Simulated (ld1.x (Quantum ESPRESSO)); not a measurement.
**radium TM: all-electron and pseudo phase curves**

radium, norm-conserving Troullier–Martins (Kleinman–Bylander form), made with ld1.x (Quantum ESPRESSO) 7.5 (LDA (PZ), scalar-relativistic). Core [Xe] 4f14 5d10 6s2, reference 6p6 6d0 7s2 7p0. Waves: 7s (bound): rc 4.00 bohr; 6p (bound): rc 3.20 bohr; 6d (bound, empty): rc 4.20 bohr. Local part: the d channel. Core correction: none.

The phase is arctan(r·u′/u) with u = r·R(r), unwrapped; energies in Ry, scanned from -3 to 5 Ry. A pole is an energy at which the radial function vanishes at the test radius. The pseudo phase is shifted by a multiple of π to meet the all-electron one at the reference energy, and phase errors are pseudo minus all-electron; the curves can meet again beyond the range given. Levels narrower than the energy grid can be missing from the lists of poles.

Task: For each channel, where are the poles, and over which energies does the pseudopotential scatter like the atom?

Result:

```json
{"channel": "s", "radius (bohr)": "4.56", "reference energy (Ry)": "-0.25", "poles, all-electron": "-2.59, 0.42, 3.52", "poles, pseudo": "-0.41, 0.43, 2.81", "unbroken range about the reference energy with phases within 0.05 rad": "-0.4 to 1.3", "phase error 1 Ry above the reference energy (rad)": "+0.003"}
{"channel": "p", "radius (bohr)": "4.56", "reference energy (Ry)": "-1.23", "poles, all-electron": "-1.20, 1.18, 4.56", "poles, pseudo": "-1.20, 1.08, 4.01", "unbroken range about the reference energy with phases within 0.05 rad": "below 0.0", "phase error 1 Ry above the reference energy (rad)": "-0.012"}
{"channel": "d", "radius (bohr)": "4.56", "reference energy (Ry)": "-0.11", "poles, all-electron": "0.20, 2.50", "poles, pseudo": "0.20, 2.39", "unbroken range about the reference energy with phases within 0.05 rad": "below 1.0", "phase error 1 Ry above the reference energy (rad)": "-0.026"}
```

Note: ghost state, extra bound levels that the all-electron valence spectrum of the same l lacks: s at -5.6 eV. A true bound ghost makes a file unfit for plane-wave use.

Phases in the p channel:

```csv
E (Ry),all-electron,pseudo
-3.00,1.436,1.436
-2.76,1.429,1.429
-2.52,1.421,1.421
-2.28,1.411,1.411
-2.04,1.399,1.399
-1.80,1.382,1.382
-1.56,1.354,1.354
-1.32,1.232,1.231
-1.08,-1.741,-1.741
-0.84,-1.810,-1.811
-0.60,-1.874,-1.876
-0.36,-1.981,-1.986
-0.12,-2.233,-2.257
0.12,-3.136,-3.260
0.36,-4.198,-4.258
0.60,-4.501,-4.530
0.84,-4.622,-4.644
1.08,-4.691,-4.712
1.32,-4.742,-4.766
1.56,-4.787,-4.819
1.80,-4.837,-4.889
2.04,-4.904,-5.014
2.28,-5.027,-5.392
2.52,-5.375,-6.894
2.76,-6.724,-7.517
3.00,-7.454,-7.676
3.24,-7.639,-7.748
3.48,-7.720,-7.792
3.72,-7.768,-7.824
3.96,-7.800,-7.849
4.20,-7.824,-7.873
4.44,-7.845,-7.896
4.68,-7.863,-7.923
4.92,-7.881,-7.957
```

Timing: the calculation behind this took 7 s of wall time on one thread (processor not recorded).
